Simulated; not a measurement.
All-electron atom: the caesium ion Cs+ in [Xe]. Calculated with a radial shooting solver on a logarithmic mesh with Libxc functionals: non-relativistic Kohn-Sham, RPBE, spin-unpolarised, spherical densities, point nucleus; relativity is left out, which matters for an element this heavy.

X-ray form factor f0, the Fourier transform of the density (f0(0) = 54):

sin(theta)/lambda (1/angstrom)  f0 (electrons)
0.05                                    53.068
0.1                                     50.581
0.15                                    47.251
0.2                                     43.773
0.25                                    40.562
0.3                                     37.745
0.4                                     33.088
0.5                                     29.212
0.6                                     25.863
0.8                                     20.812
1                                       17.644
1.25                                    14.928
1.5                                     12.566
2                                        8.591

The calculation behind this took 0.13 s on one thread (processor not recorded).
